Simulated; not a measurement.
# Which is lower?

The two ends of one reaction step of C₂H₁₀OSi, closed shell (PBE0-D4/def2-TZVP).

A:

```xyz
14
angstrom
Si -1.3400 0.8989 0.2619
C 1.3094 -2.0764 0.1875
H -1.9738 -0.4167 0.0023
H -2.4007 1.9408 0.3884
C -0.1950 1.3636 -1.1315
H 0.9492 -1.3998 0.9622
O -0.5478 0.7164 1.7014
H 1.5392 -3.0468 0.6269
H 0.5395 -2.2009 -0.5743
H 2.2100 -1.6657 -0.2694
H -0.7516 1.4309 -2.0709
H 0.5925 0.6166 -1.2538
H 0.2766 2.3338 -0.9546
H -0.2075 1.5054 2.1238
```

B:

Si1  (-0.911, -0.311, -0.418)
C2  (0.273, -1.719, -0.095)
H3  (-2.093, -0.792, -1.190)
H4  (-1.449, 0.187, 0.890)
C5  (-0.087, 1.106, -1.315)
H6  (1.204, 1.748, 2.510)
O7  (1.095, 0.870, 2.139)
H8  (-0.220, -2.537, 0.434)
H9  (0.668, -2.115, -1.034)
H10  (1.111, -1.371, 0.513)
H11  (-0.783, 1.931, -1.481)
H12  (0.291, 0.782, -2.288)
H13  (0.756, 1.475, -0.726)
H14  (0.144, 0.745, 2.063)
(Å)

Program: an electronic-structure code. Basis: def2-TZVPP. Cores are frozen in the correlated methods. B3LYP uses VWN-RPA correlation.

Task: Which structure is lower at CCSD(T), and by how much? (Judge from chemistry; the value comes from the calculation.)

Result: Computed: A, by 0.938 eV (electronic energy, against the other). By their contacts, A is a complex of CH₆OSi ([CH3][SiH2][OH]) + CH₄ and B is a complex of C₂H₈Si (C[SiH2]C) + H₂O.

All methods give the same order:

```csv
method,E(B) − E(A) (eV)
SPW92,0.795
PBE-D4,0.831
BLYP-D4,0.948
r2SCAN-D4,0.941
B97M-V,0.964
PBE0-D4,0.862
B3LYP-D4,0.969
r2SCAN0-D4,0.943
BHLYP-D4,1.020
CAM-B3LYP-D4,0.996
wB97X-V,0.938
wB97M-V,0.926
B2PLYP,0.996
PBE-QIDH,0.918
RPA on PBE,0.949
HF,1.147
MP2,0.951
CCSD,0.962
CCSD(T),0.938
```

No T1 diagnostic of these runs exceeds 0.010.

Labels in which every atom is bracketed show which atoms are joined, not bond orders.

For scale, one of the runs: CCSD(T)/def2-TZVPP, 275 basis functions, launched by `dft run in.yaml --threads 8 --pin off --events-out ev --progress --plain --max-ram 19148MiB`. Time: 87 s of wall clock on 8 CPU threads of an Arm Neoverse V2; the host was shared. Peak host memory: 7.5 GiB.
